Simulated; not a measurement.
The numbers below are computed, except where a source is named.
The curium ion Cm4+, configuration [Rn] 5f6. Level of theory: scalar-relativistic Kohn-Sham, BLYP, spin-unpolarised, spherical densities, point nucleus (a radial shooting solver on a logarithmic mesh with Libxc functionals).

Normalised radial functions P(r) = r R(r), r in bohr:

r               6p
0.0006036   0.0012
0.0009372   0.0025
0.001444    0.0049
0.002241    0.0097
0.00348     0.0192
0.005361    0.0364
0.008324    0.0668
0.01292     0.1129
0.01991     0.1634
0.03091     0.1767
0.04761     0.0766
0.07393    -0.1479
0.1148     -0.2321
0.1768      0.1097
0.2745      0.3257
0.4229     -0.2486
0.6566     -0.4092
1.02        0.5375
1.57        0.9298
2.438       0.4292
3.786       0.0605

6p: eigenvalue -63.040 eV, 4 radial nodes at r = 0.0562, 0.159, 0.364, 0.814 bohr, <r> = 1.61 bohr, 90 % of the charge inside 2.29 bohr.

The calculation behind this needed 0.24 s of wall time on one thread (processor not recorded).
